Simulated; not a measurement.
Effect of the nuclear size on neutral moscovium, [Rn] 5f14 6d10 7s2 7p3. Calculated with a radial shooting solver on a logarithmic mesh with Libxc functionals: Dirac Kohn-Sham, exchange-only LDA, spin-unpolarised, spherical densities, finite nucleus; open shells fill j = l - 1/2 first; Fermi nuclear charge, rms radius 6.1 fm. The rms radius is varied about that value; shifts are against it.

rms radius (fm),total energy shift (eV),density at nucleus (e/bohr^3),1s1/2 shift (meV),2s1/2 shift (meV),6s1/2 shift (meV),6p1/2 shift (meV),7s1/2 shift (meV),7p1/2 shift (meV),7p3/2 shift (meV)
4.9561,-1300,5.646e+07,-454000,-101000,-542,-83.9,-72.0,-3.05,4.01
5.5054,-678,5.084e+07,-237000,-52500,-282,-43.9,-37.5,-1.60,2.10
6.1036,0,4.587e+07,0.000,0.000,0.000,0.000,0.000,0.000,0.000
6.4515,394,4.341e+07,138000,30500,164,25.7,21.7,0.940,-1.22
7.3426,1410,3.814e+07,492000,108000,583,91.8,77.3,3.37,-4.38

Slopes of the eigenvalues against <r^2> in GHz/fm^2, as finite differences over the two radii next to the reference (eigenvalue slopes, not the field-shift constants of lines): 1s1/2 8010000, 2s1/2 1770000, 6s1/2 9530, 6p1/2 1490, 7s1/2 1270, 7p1/2 54.3, 7p3/2 -71.0.

Time and hardware: 5 timed runs behind this took 0.24 to 0.26 s of wall time each (median 0.24 s), on one thread (processor not recorded).
